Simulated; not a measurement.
Reaction (redistribution): `[SiH3][SiH2][SiH3]` + `C=COB(O)Cl` → `C=CO[SiH2][SiH3]` + `OB([SiH3])Cl`

Gas-phase electronic energies from the program, PBE0-D4/def2-TZVP geometries. CCSD(T)/CBS adds triple-zeta CCSD(T) − MP2 to the extrapolated MP2 energy (def2 sets, frozen cores). DFT in def2-TZVPP. B3LYP here is the variant with VWN-RPA as its local correlation; programs differ in this. One conformer a species, not always the lowest.

Question: Is it downhill or uphill in electronic energy at CCSD(T)/CBS, and by how much? (Best estimate.)

Answer: Computed: Uphill: ΔE = +0.71 eV.

Question: What do these levels give: PBE-D4, r2SCAN-D4, B3LYP, SCS-MP2/def2-TZVPP, CCSD/def2-TZVPP, HF/CBS(def2)? (An estimate is asked.)

Answer: The calculation gave: PBE-D4 0.77, r2SCAN-D4 0.77, B3LYP 0.70, SCS-MP2/def2-TZVPP 0.66, CCSD/def2-TZVPP 0.73, HF/CBS(def2) 0.69 eV.

Largest T1 diagnostic among the species: 0.013.

From PBE to PBE0 (25 % exact exchange), in def2-TZVPP and without D4, ΔE moves by +0.04 eV.

Wall-clock times of runs on species here (8 to 13 atoms): PBE-D4/def2-TZVPP single point (4 runs), 1.1 to 3.3 s each; PBE0-D4/def2-TZVP vibrational analysis (3 runs), 52 s to 3.8 min each. They ran on 2 to 4 threads of various Arm Neoverse and Intel Xeon processors. The hosts were shared, and the program was a development build.
